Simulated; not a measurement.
Consider the ligand exchange at a Ge–C bond: `N[CH2][GeH]([OH])[F]` + `[SiH3]S` → `[OH][GeH]([F])[S][SiH3]` + CH₃NH₂.

Calculated with an electronic-structure code (gas phase, PBE0-D4/def2-TZVP geometries, no zero-point term in ΔE). CCSD(T)/CBS is the MP2 limit (def2-TZVPP, def2-QZVPP) plus CCSD(T) − MP2 in def2-TZVPP, frozen cores. DFT in def2-TZVPP. B3LYP here is the variant with VWN-RPA as its local correlation; programs differ in this. For Ge outer-core shells are correlated without core-valence functions, which leaves a few kJ/mol of doubt a bond. Scalar relativity is left out up to krypton. One conformer a species, not always the lowest.

`N[CH2][GeH]([OH])[F]`:

```xyz
11

N    -0.971   -1.548   -0.426
C    -0.026   -0.827    0.413
Ge    0.068    1.035   -0.143
O     1.676    1.624    0.297
F    -1.062    1.985    0.785
H    -0.606   -1.684   -1.360
H    -1.167   -2.465   -0.046
H    -0.405   -0.799    1.438
H     0.993   -1.236    0.455
H    -0.277    1.341   -1.612
H     1.777    2.573    0.198
```

`[SiH3]S`:

Cartesian coordinates in Å:
```
Si -0.157 -0.085 -0.497
S -0.100 -0.366 1.621
H -0.580 1.293 -0.855
H -1.157 -1.064 -0.983
H 1.164 -0.357 -1.120
H 0.830 0.579 1.834
```

`[OH][GeH]([F])[S][SiH3]`:

Cartesian coordinates in Å:
```
O 1.639 0.395 -0.289
Ge 0.962 -1.196 0.058
F 1.104 -1.349 1.784
S -1.132 -1.190 -0.561
Si -1.529 0.907 -0.267
H 2.189 0.715 0.432
H 1.753 -2.357 -0.547
H -1.028 1.358 1.052
H -3.009 0.992 -0.306
H -0.949 1.725 -1.355
```

CH₃NH₂:

Z-matrix (Å, degrees):
```
C
N 1 1.453
H 1 1.092 2 109.4
H 1 1.100 2 115.4 3 -121.6
H 1 1.092 2 109.4 3 116.8
H 2 1.012 1 110.6 3 62.6
H 2 1.012 1 110.6 3 -179.3
```

| level | ΔE (kcal/mol) | difference from CCSD(T)/CBS |
| --- | --- | --- |
| r2SCAN-D4 | -18.4 | -1.3 |
| ωB97M-V | -17.4 | -0.3 |
| PBE | -16.9 | 0.2 |
| PBE0 | -17.3 | -0.2 |
| B3LYP | -16.4 | 0.7 |
| SCS-MP2/def2-TZVPP | -17.4 | -0.3 |
| CCSD(T)/def2-TZVPP | -16.8 | 0.3 |
| HF/CBS(def2) | -17.6 | -0.5 |
| MP2/CBS(def2) | -18.1 | -1.0 |
| CCSD/CBS(def2) | -16.7 | 0.4 |
| CCSD(T)/CBS | -17.1 | 0 |

Largest T1 diagnostic among the species: 0.012.

The D4 term adds −1.4 kcal/mol with B3LYP and −0.8 kcal/mol with PBE0; it sums over pairs of atoms, weighted by their polarisabilities, and B3LYP, whose exchange is more repulsive, gets the larger term.

CCSD(T)/CBS has its own doubt, a few kJ/mol and more with outer-core shells, so smaller differences from it don't rank the levels.

Wall-clock times of runs on species here (6 to 11 atoms): PBE0-D4/def2-TZVPP single point (4 runs), 1.1 to 4.9 s each on 2 to 4 threads; B97M-V/def2-TZVPP single point (2 runs), 3.6 to 4.8 s each on 2 threads; wB97M-V/def2-TZVPP single point (4 runs), 4.1 to 17 s each on 2 to 4 threads; MP2/def2-QZVPP single point (4 runs), 4.9 to 30 s each on 2 to 4 threads; PBE0-D4/def2-TZVP relaxation (4 runs), 4.4 to 79 s each on 2 to 4 threads; CCSD(T)/def2-TZVPP single point (4 runs), 7 s to 5.7 min each on 2 to 4 threads. The processor was Arm Neoverse V1 (where recorded). Some hosts were shared, so the times are rough. The program was a development build.
